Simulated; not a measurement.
The input:
Input:
```yaml
crystal:
  periodic: [false, false, false]
  atoms:
    - {symbol: F, position_ang: [1.38558041, 0.00209355, -0.17468189]}
    - {symbol: S, position_ang: [-0.04072101, -0.02695107, 0.48598254]}
    - {symbol: F, position_ang: [-0.65005031, 1.20423314, -0.27858276]}
    - {symbol: F, position_ang: [-0.66313718, -1.15841368, -0.41070430]}
basis:
  gaussian:
    orbitals: cc-pV_D+d_Z.json
hamiltonian:
  xc: hf
total_charge: 1
```
The basis file holds cc-pV(D+d)Z in the JSON format of the Basis Set Exchange.

**Question.** What does this run give for the total energy, number of basis functions?

**Answer.** 
* **total energy**: -695.423614 Ha
* **number of basis functions**: 65
